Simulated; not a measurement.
GaI$_{3}$, singlet, at a GFN2-xTB geometry (such geometries of metal compounds can be far from the true shape) (all electrons, no relativity).

Here is a job for the program.
Input:
```yaml
crystal:
  periodic: [false, false, false]
  atoms:
    - {symbol: Ga, position_ang: [0.00000000, 0.00000000, -0.00000000]}
    - {symbol: I, position_ang: [-2.05971396, -1.43007518, -0.04666271]}
    - {symbol: I, position_ang: [0.01567297, 2.21489414, -1.17631302]}
    - {symbol: I, position_ang: [2.04404099, -0.78481896, 1.22297573]}
basis:
  gaussian:
    orbitals: 3-21G.json
hamiltonian:
  xc: r2scan
```
The basis file holds 3-21G in the JSON format of the Basis Set Exchange.

Question: What does this run give for the number of basis functions, total energy?

Answer: 
```yaml
number_of_basis_functions: 122
total_energy: -22586.7314 Eh
```
